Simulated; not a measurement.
Reactions of BClH$_{6}$O$_{2}$Si$_{2}$ (`[SiH3]OB(Cl)O[SiH3]`).

Gas-phase electronic energies from the program, PBE0-D4/def2-TZVP geometries. CBS: MP2 limit from def2 TZ/QZ plus the TZ coupled-cluster correction, frozen cores. This one scheme is used for every species. Functionals use def2-TZVPP. def2 core potentials past Kr. For In outer-core shells are correlated without core-valence functions, which leaves a few kJ/mol of doubt a bond. One conformer a species, not always the lowest.

| reaction | B2PLYP (kJ/mol) | PBE-D4 (kJ/mol) | CCSD(T)/CBS(def2) (kJ/mol) |
| --- | --- | --- | --- |
| `[SiH3]OB(Cl)O[SiH3]` + H–F → `FB(O[SiH3])O[SiH3]` + HCl | -59 | -45 | -48 |
| `[SiH3]OB(Cl)O[SiH3]` → `OB(Cl)O[SiH3]` + `[SiH2]` | 321 | 315 | 325 |
| `[SiH3]OB(Cl)O[SiH3]` + NH₃ → `NB(O[SiH3])O[SiH3]` + HCl | -12 | -7 | -10 |
| `[SiH3]OB(Cl)O[SiH3]` + H–F → `FB(Cl)O[SiH3]` + `O[SiH3]` | -9 | -4 | 3 |
| `[SiH3]OB(Cl)O[SiH3]` + `CC(=N)F` → `C/C(F)=N/[SiH3]` + `OB(Cl)O[SiH3]` | 35 | 29 | 40 |
| `[SiH3]OB(Cl)O[SiH3]` + `C=CNC` → `C=CN(C)[SiH3]` + `OB(Cl)O[SiH3]` | 37 | 30 | 33 |
| `[SiH3]OB(Cl)O[SiH3]` + `[CH3][In]([CH3])[OH]` → `[CH3][In]([CH3])[O][SiH3]` + `OB(Cl)O[SiH3]` | -24 | -21 | -23 |

Largest T1 diagnostic: 0.014, for `[SiH2]`.

Wall times of runs on species here: PBE0-D4/def2-TZVP vibrational analysis (16 runs), 0.9 s to 5 min each. They ran on 2 to 4 threads of various AMD EPYC, Arm Neoverse and Intel Xeon processors (where recorded), plus one NVIDIA H100 GPU for one of the runs. Some shared hosts and GPUs; development build.
